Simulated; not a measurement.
Geometry optimisation, RKS BHLYP-D4/6-31G.

The input (input.yaml):

```yaml
crystal:
  periodic: [false, false, false]
  atoms:
    - { symbol: "N", position_ang: [1.2888, -2.475, -0.2938] }
    - { symbol: C, position_ang: [1.2359, -1.2719, 0.5769] }
    - { symbol: Al, position_ang: [-0.1495, 0.1053, 0.0101] }
    - { symbol: Si, position_ang: [-0.0141, 0.7176, -2.259] }
    - { symbol: "N", position_ang: [-0.5025, 1.4863, 1.2582] }
    - { symbol: P, position_ang: [-2.1847, 1.2353, 1.8453] }
    - { symbol: H, position_ang: [0.3073, -2.8433, -0.3084] }
    - { symbol: H, position_ang: [1.4936, -2.0931, -1.2845] }
    - { symbol: H, position_ang: [1.0141, -1.5764, 1.6567] }
    - { symbol: H, position_ang: [2.247, -0.796, 0.594] }
    - { symbol: H, position_ang: [-0.123, 2.1729, -2.3492] }
    - { symbol: H, position_ang: [-1.2483, 0.1472, -2.9084] }
    - { symbol: H, position_ang: [1.0855, 0.2093, -2.8975] }
    - { symbol: H, position_ang: [-0.5365, 2.399, 0.753] }
    - { symbol: H, position_ang: [-2.1463, 2.3021, 2.8011] }
    - { symbol: H, position_ang: [-1.7903, 0.2578, 2.8499] }
basis:
  gaussian: { orbitals: "6-31G" }
hamiltonian:
  xc: { name: BHLYP }
  dispersion: d4
relax:
  f_tol: 0.015
  max_steps: 40
output:
  orbitals: {}
```

Launched with:

```bash
$ dft run input.yaml --threads 1 --pin off --max-ram 2048MiB --backend cpu --events-out ev --progress --plain --runs-dir out
```

Question: Where does it end, and by what steps?

Answer: The calculation hadn't finished when its time ran out. Limits of this set-up: no polarisation functions. After 23 steps the energy has fallen by 2.056 eV; H15 moved furthest, 2.13 Å.

```csv
step,energy less start (eV),largest force component (eV/Å),accepted
0,0.0000,3.078,yes
1,-1.0136,1.311,yes
2,-1.3926,0.540,yes
3,-1.5389,0.670,yes
4,-1.6492,0.932,yes
5,-1.7228,0.641,yes
6,-1.8108,0.556,yes
7,-1.8833,0.370,yes
8,-1.9363,0.305,yes
9,-1.9784,0.203,yes
10,-2.0044,0.299,yes
11,-2.0168,0.571,yes
12,-2.0380,0.058,yes
13,-2.0451,0.093,yes
14,-2.0368,0.418,no
15,-2.0477,0.028,yes
16,-2.0486,0.111,yes
17,-2.0494,0.072,yes
18,-2.0501,0.022,yes
19,-2.0513,0.049,yes
20,-2.0397,0.430,no
21,-2.0525,0.065,yes
22,-2.0541,0.172,yes
23,-2.0561,0.090,yes
```

```xyz
16
Properties=species:S:1:pos:R:3
N 1.162 -2.176 -0.155
C 0.845 -1.085 0.783
Al -0.120 0.425 -0.088
Si 0.091 0.759 -2.511
N -1.235 1.482 0.847
P -1.607 1.442 2.596
H 0.390 -2.703 -0.516
H 1.882 -1.998 -0.829
H 0.266 -1.498 1.611
H 1.778 -0.751 1.242
H -0.178 2.170 -2.937
H -0.858 -0.111 -3.280
H 1.467 0.415 -2.998
H -1.752 2.219 0.397
H -0.271 1.352 3.126
H -1.883 0.036 2.757
```

The run took 13 min on 1 thread of Intel(R) Xeon(R) Processor @ 2.50GHz (Skylake/Cascade Lake), with other jobs on the host, peak memory 0.25 GiB.
